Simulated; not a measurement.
Reaction (formal exchange of groups at a C–N bond): `CNC(C)O` + `FC[SiH3]` → `C[SiH2]CF` + `CC(N)O`

Program: an electronic-structure code. Geometries: PBE0-D4/def2-TZVP. ΔE: electronic, gas phase. CBS: MP2 limit from def2 TZ/QZ plus the TZ coupled-cluster correction, frozen cores. DFT in def2-TZVPP. B3LYP here is the variant with VWN-RPA as its local correlation; programs differ in this. Each species was taken in one conformer, which may not be the lowest.

`CNC(C)O`:

```xyz
14

C    -1.364   -0.705    0.798
N    -0.463    0.429    0.786
C     0.252    0.640   -0.455
C     1.154   -0.533   -0.781
O     0.976    1.839   -0.339
H    -1.972   -0.670    1.703
H    -2.045   -0.743   -0.068
H    -0.801   -1.640    0.823
H    -0.981    1.279    0.978
H    -0.431    0.814   -1.303
H     1.764   -0.283   -1.650
H     0.584   -1.434   -1.012
H     1.811   -0.747    0.067
H     1.519    1.754    0.453
```

`FC[SiH3]`:

Cartesian coordinates in Å:
```
F -1.452 0.682 -1.083
C -0.503 0.829 -0.077
Si 0.508 -0.762 0.116
H -1.026 1.080 0.852
H 0.140 1.677 -0.336
H 1.501 -0.542 1.201
H 1.216 -1.072 -1.152
H -0.385 -1.891 0.478
```

`C[SiH2]CF`:

Cartesian coordinates in Å:
```
C 1.281 0.416 0.830
Si 0.156 0.351 -0.658
C -1.354 -0.738 -0.303
F -2.034 -0.265 0.819
H 2.130 1.079 0.652
H 1.668 -0.576 1.072
H 0.734 0.789 1.699
H -0.312 1.714 -1.025
H 0.847 -0.247 -1.836
H -1.060 -1.775 -0.105
H -2.054 -0.748 -1.145
```

`CC(N)O`:

```xyz
11

C     0.465   -0.555    1.066
C    -0.055    0.385    0.005
N    -1.168   -0.204   -0.684
O     1.062    0.696   -0.826
H     1.304   -0.103    1.595
H    -0.326   -0.796    1.776
H     0.815   -1.480    0.600
H    -0.422    1.308    0.474
H    -0.876   -1.037   -1.182
H    -1.583    0.435   -1.350
H     0.784    1.350   -1.472
```

| level | ΔE (kJ/mol) | difference from CCSD(T)/CBS |
| --- | --- | --- |
| PBE-D4 | -77.5 | 1.2 |
| r2SCAN-D4 | -80.7 | -2.0 |
| PBE0-D4 | -78.0 | 0.7 |
| B3LYP-D4 | -76.3 | 2.4 |
| ωB97X-V | -75.3 | 3.4 |
| B2PLYP | -78.1 | 0.6 |
| PBE | -78.4 | 0.3 |
| r2SCAN | -81.1 | -2.4 |
| PBE0 | -78.8 | -0.1 |
| HF/def2-TZVPP | -72.8 | 5.9 |
| SCS-MP2/def2-TZVPP | -75.2 | 3.5 |
| CCSD(T)/def2-TZVPP | -75.2 | 3.5 |
| HF/def2-QZVPP | -72.8 | 5.9 |
| MP2/def2-QZVPP | -81.4 | -2.7 |
| MP2/CBS(def2) | -82.9 | -4.2 |
| CCSD/CBS(def2) | -78.8 | -0.1 |
| CCSD(T)/CBS | -78.7 | 0 |

Largest T1 diagnostic among the species: 0.011.

CCSD(T)/CBS has its own doubt, a few kJ/mol and more with outer-core shells, so smaller differences from it don't rank the levels.

Wall-clock times of runs on species here (8 to 14 atoms): PBE-D4/def2-TZVPP single point (4 runs), 2 to 3.5 s each; B3LYP-D4/def2-TZVPP single point (4 runs), 2.2 to 6.5 s each; r2SCAN-D4/def2-TZVPP single point (4 runs), 3.5 to 7 s each; PBE0-D4/def2-TZVP relaxation (4 runs), 13 to 26 s each; MP2/def2-QZVPP single point (4 runs), 10 to 37 s each; CCSD(T)/def2-TZVPP single point (4 runs), 23 s to 8.8 min each. They ran on 2 to 4 threads of Arm Neoverse V1 or Arm Neoverse V2. The hosts were shared, and the program was a development build.
